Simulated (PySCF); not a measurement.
PySCF 2.14 output of an unrestricted PBE calculation on a single atom or ion in cc-pVDZ-X2C (9s8p6d4f1g, 100 functions), with scalar relativity by spin-free X2C-1e:

```
SCF conv_tol = 1e-09
number electrons alpha = 48  beta = 43
    J. P. Perdew, K. Burke, and M. Ernzerhof.,  Phys. Rev. Lett. 77, 3865 (1996)
    J. P. Perdew, K. Burke, and M. Ernzerhof.,  Phys. Rev. Lett. 78, 1396 (1997)
    J. P. Perdew, K. Burke, and M. Ernzerhof.,  Phys. Rev. Lett. 77, 3865 (1996)
    J. P. Perdew, K. Burke, and M. Ernzerhof.,  Phys. Rev. Lett. 78, 1396 (1997)
cycle= 1 E= -27983.5703509568  delta_E= -0.0167  |g|= 0.0653  |ddm|= 0.562
cycle= 2 E= -27983.5698613566  delta_E= 0.00049  |g|= 0.0695  |ddm|= 0.177
cycle= 3 E= -27983.5709155989  delta_E= -0.00105  |g|= 0.0129  |ddm|= 0.0947
cycle= 4 E= -27983.5709622208  delta_E= -4.66e-05  |g|= 0.000342  |ddm|= 0.0179
cycle= 5 E= -27983.5709622763  delta_E= -5.55e-08  |g|= 8.33e-05  |ddm|= 0.000986
cycle= 6 E= -27983.5709622788  delta_E= -2.54e-09  |g|= 1.45e-05  |ddm|= 0.000231
cycle= 7 E= -27983.570962279  delta_E= -1.16e-10  |g|= 1.15e-06  |ddm|= 2.92e-05
converged SCF energy = -27983.570962279  <S^2> = 8.7504905  2S+1 = 6.0001635
```

The run itself started from symmetry-adapted Hartree-Fock orbitals and held the occupation by maximum overlap, on a logarithmic radial grid, so the iterations belong to that start.

Q: Which element, charge and spin multiplicity is this?

A: U⁺ (uranium, charge +1), multiplicity 6; the state was [Rn] 5f4 7s1, one real determinant (an excited configuration).

⟨L²⟩ = 34.00 against 42 for a pure I term, so this real determinant mixes terms. Spin-orbit coupling, absent here, splits the open shell strongly.
